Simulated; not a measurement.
Species: RuO3, charge 0, multiplicity 3. 
Geometry from a B3LYP-D3(BJ)/def2-TZVP optimisation:
```
Ru
O 1 1.6835
O 1 1.7091 2 124.52
O 1 1.7091 2 124.52 3 -180.00
```
Charge 0, spin multiplicity 3.

Wanted: vertical singlet-triplet gap (E(singlet) - E(triplet); the singlet is one closed-shell determinant, which may describe it poorly; each state is the SCF solution reached for its spin; the UHF <S^2> is 2.98 for the triplet (pure: 2.00); for the singlet the Hartree-Fock reference is unstable and T1 is 0.036; for the triplet T1 is 0.103), in kJ/mol. Frozen core in correlated methods unless marked; unrestricted references for open shells; no spin-orbit coupling. The frozen core is the preceding noble-gas configuration, with the filled d and f shells of earlier blocks. In def2 rows, elements after Kr have scalar-relativistic effective core potentials. CBS(X,Y): correlation extrapolated as X^-3; Hartree-Fock from the larger set. [CCSD(T)-MP2]/basis is that difference in the basis named.

RI-MP2/CBS(def2-TZVPPD,def2-QZVPPD)+[CCSD(T)-MP2]/def2-SVPD gives -84.2 kJ/mol.

Task: Another calculation gave -59.2 kJ/mol. Which level was it?
(A) PBE/def2-TZVPD
(B) SVWN5/def2-TZVPD
(C) BHLYP/def2-TZVPD
(D) wB97X-V/def2-TZVPD

Result: A, PBE/def2-TZVPD. The others give -38.2 (wB97X-V), -72.5 (SVWN5), 17.7 (BHLYP) kJ/mol.
